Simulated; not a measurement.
One composition, many first guesses: AlBH2. Multiplicity 1 throughout.

Level of theory: frozen-core CCSD(T)/def2-TZVP, restricted as run.

```json
[
 {"": "A", "start": "two intended bridges, planar ring", "first stationary point": "first-order saddle (C2v; mode on H)", "final structure": "planar, 3 bonds (1 Al with 1 neighbour, 1 B with 3 neighbours) [BH2][Al]", "point group": "C2v", "ΔE (kcal/mol)": "0.0"},
 {"": "B", "start": "one intended bridge", "first stationary point": "minimum", "final structure": "planar, 3 bonds (1 Al with 1 neighbour, 1 B with 3 neighbours) [BH2][Al]", "point group": "C2v", "ΔE (kcal/mol)": "0.0"},
 {"": "C", "start": "both ligands on one centre, atom Al1", "first stationary point": "minimum", "final structure": "network as at the start; planar, 3 bonds (1 Al with 3 neighbours, 1 B with 1 neighbour)", "point group": "C2v", "ΔE (kcal/mol)": "57.8"},
 {"": "D", "start": "cis-bent", "first stationary point": "saddle of unresolved order (C∞v; mode on H; against the end: Al–B 1.94 against 2.08 Å; sorted bond angles differing by up to 54°)", "final structure": "network as at the start; a trans-bent chain H–Al–B–H [BH][AlH]", "point group": "Cs", "ΔE (kcal/mol)": "31.3"},
 {"": "E", "start": "linear", "first stationary point": "saddle of unresolved order (C∞v; mode on H; against the end: Al–B 1.94 against 2.08 Å; sorted bond angles differing by up to 54°)", "final structure": "network as at the start; a trans-bent chain H–Al–B–H [BH][AlH]", "point group": "Cs", "ΔE (kcal/mol)": "31.3"}
]
```

A symmetric start tends to keep its symmetry and may stop on a saddle point; such points were followed down their imaginary modes. ΔE is the electronic energy of the final structure above the lowest one found. Bonds are judged by distance (1.2 times the sum of covalent radii, 1.32 for bridging hydrogen, 1.5 where pieces are held stiffly; atoms across a flat four-ring of two O, N, S or halogen bridges, and doubly bridged s-block atoms, are not joined). These are local relaxations, not a global search.
The log notes that the restricted HF determinant, a minimum among restricted ones, is lowered by spin polarisation, as is common in HF with low-lying triplets, stretched bonds or diradicals. The multiplicity was held at 1; other spin states were not compared, and one may lie lower.
D, E: The T1 diagnostic is 0.028, a warning sign for a single-reference method.
D, E: Runs at its linear first point give bends that are not degenerate, as for one component of a Π or Δ state.
